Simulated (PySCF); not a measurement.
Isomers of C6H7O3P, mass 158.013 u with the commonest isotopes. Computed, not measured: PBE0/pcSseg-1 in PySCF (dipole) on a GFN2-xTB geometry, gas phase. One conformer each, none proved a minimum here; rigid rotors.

Task: Order these by radius of gyration √(Σ m r²/M), smallest first.
A. `[CH3:1][O:2][C:3](=[O:4])[c:5]1[o:6][cH:7][c:8]([CH3:9])[p:10]1` with C1–O2–C3–O4 1°, O2–C3–C5–O6 180°
B. `[CH2:1]=[CH:2][P@:3](=[O:4])([OH:5])[c:6]1[cH:7][cH:8][o:9][cH:10]1` with C1–C2–P3–O4 -4°, C2–P3–O5–H 130°, C2–P3–C6–C7 62°
C. `[CH3:1][O:2][C:3](=[O:4])[c:5]1[o:6][cH:7][p:8][c:9]1[CH3:10]` with C1–O2–C3–O4 0°, O2–C3–C5–O6 0°

Result: B (2.231 Å), C (2.312 Å), A (2.361 Å).

Task: Order these by rotational constant B, smallest first.
A. `[CH2:1]=[CH:2][P@:3](=[O:4])([OH:5])[c:6]1[cH:7][cH:8][o:9][cH:10]1` with C1–C2–P3–O4 -4°, C2–P3–O5–H 130°, C2–P3–C6–C7 62°
B. `[CH3:1][O:2][C:3](=[O:4])[c:5]1[o:6][cH:7][p:8][c:9]1[CH3:10]` with C1–O2–C3–O4 0°, O2–C3–C5–O6 0°
C. `[CH3:1][O:2][C:3](=[O:4])[c:5]1[o:6][cH:7][c:8]([CH3:9])[p:10]1` with C1–O2–C3–O4 1°, O2–C3–C5–O6 180°

Result: C (707.8 MHz), A (760.6 MHz), B (792.1 MHz).

Task: Order these by rotational constant C, smallest first.
A. `[CH3:1][O:2][C:3](=[O:4])[c:5]1[o:6][cH:7][p:8][c:9]1[CH3:10]` with C1–O2–C3–O4 0°, O2–C3–C5–O6 0°
B. `[CH3:1][O:2][C:3](=[O:4])[c:5]1[o:6][cH:7][c:8]([CH3:9])[p:10]1` with C1–O2–C3–O4 1°, O2–C3–C5–O6 180°
C. `[CH2:1]=[CH:2][P@:3](=[O:4])([OH:5])[c:6]1[cH:7][cH:8][o:9][cH:10]1` with C1–C2–P3–O4 -4°, C2–P3–O5–H 130°, C2–P3–C6–C7 62°

Result: B (575.6 MHz), A (600.6 MHz), C (748.2 MHz).

```tsv
SMILES	point group	Ia (u·Å²)	Ib (u·Å²)	Ic (u·Å²)	κ	μa (D)	μb (D)	μc (D)
COC(=O)c1occ(C)p1	–	170.29	714.02	877.99	-0.89	1.92	1.50	0.04
COC(=O)c1ocpc1C	Cs	209.72	638.05	841.51	-0.79	0.72	1.21	0.00
C=C[P@](=O)(O)c1ccoc1	C1	232.81	664.44	675.47	-0.98	0.79	1.52	1.88
```

Run times: 3 timed runs behind this (PBE0/pcSseg-1 NMR shielding; inputs of 17 atoms) took 38 to 96 s of wall time each, on one thread of AMD EPYC or Arm Neoverse V2 (where recorded). Some hosts were shared, so the times are rough.
